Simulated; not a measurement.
Program: an electronic-structure code. Geometries: PBE0-D4/def2-TZVP. ΔE: electronic, gas phase. CCSD(T)/CBS adds triple-zeta CCSD(T) − MP2 to the extrapolated MP2 energy (def2 sets, frozen cores). Functionals use def2-TZVPP. B3LYP here is the variant with VWN-RPA as its local correlation; programs differ in this. HSE06 is defined as in plane-wave codes.

`C=C1C[SiH2]1` → `C#CC[SiH3]`  (isomerisation)

```tsv
level	ΔE (kcal/mol)	difference from CCSD(T)/CBS
LDA (SPW92)	3.4	9.5
PBE-D4	0.2	6.3
PBE0-D4	-0.7	5.4
B3LYP-D4	-5.2	0.9
r2SCANh-D4	-1.7	4.4
r2SCAN0-D4	-2.0	4.1
HSE06-D4	-0.6	5.5
BHLYP-D4	-6.5	-0.4
CAM-B3LYP-D4	-5.6	0.5
ωB97X-V	-3.8	2.3
ωB97M-V	-4.5	1.6
B2PLYP	-6.9	-0.8
PBE-QIDH	-3.6	2.5
PBE	0.0	6.1
revPBE	-1.1	5.0
BLYP	-5.5	0.6
r2SCAN	-1.6	4.5
PBE0	-0.8	5.3
B3LYP	-5.5	0.6
r2SCANh	-1.8	4.3
r2SCAN0	-2.0	4.1
HSE06	-0.7	5.4
BHLYP	-6.8	-0.7
CAM-B3LYP	-5.7	0.4
LC-ωPBE	-2.4	3.7
HF/def2-SVP	-11.8	-5.7
MP2/def2-SVP	-7.9	-1.8
CCSD/def2-SVP	-7.1	-1.0
CCSD(T)/def2-SVP	-6.4	-0.3
HF/def2-TZVPP	-12.7	-6.6
MP2/def2-TZVPP	-7.4	-1.3
SCS-MP2/def2-TZVPP	-8.8	-2.7
CCSD/def2-TZVPP	-7.2	-1.1
CCSD(T)/def2-TZVPP	-6.3	-0.2
HF/def2-QZVPP	-12.7	-6.6
MP2/def2-QZVPP	-7.4	-1.3
SCS-MP2/def2-QZVPP	-8.8	-2.7
HF/CBS(def2)	-12.7	-6.6
MP2/CBS(def2)	-7.3	-1.2
CCSD/CBS(def2)	-7.0	-0.9
CCSD(T)/CBS	-6.1	0
```

Largest T1 diagnostic among the species: 0.012.

In def2-TZVPP, CCSD(T) changes the Hartree–Fock value by +6.4 kcal/mol (the triples alone add +0.9 kcal/mol) and MP2 changes it by +5.3 kcal/mol. From PBE to PBE0 (25 % exact exchange), in def2-TZVPP and without D4, ΔE moves by −0.8 kcal/mol. Leaving LDA and LC-ωPBE aside and taking each functional with its dispersion term where it has one, the values spread over 7.1 kcal/mol, from B2PLYP to PBE-D4. LDA lies +3.4 kcal/mol from PBE without D4.

CCSD(T)/CBS has its own doubt, a few kJ/mol and more with outer-core shells, so smaller differences from it don't rank the levels.

Wall-clock times of runs on species here (10 atoms): LC-wPBE/def2-TZVPP single point (2 runs), 2.1 to 2.7 s each; CCSD(T)/def2-SVP single point (2 runs), 2.6 to 2.8 s each; B3LYP-D4/def2-TZVPP single point (2 runs), 3.6 to 4.5 s each; wB97X-V/def2-TZVPP single point (2 runs), 6 to 8.5 s each; MP2/def2-QZVPP single point (2 runs), 16 to 23 s each; PBE0-D4/def2-TZVP vibrational analysis (2 runs), 1.9 to 2.2 min each. They ran on 2 threads of AMD EPYC 9R14 or Arm Neoverse V2. The hosts were shared, so the times are rough. The program was a development build.
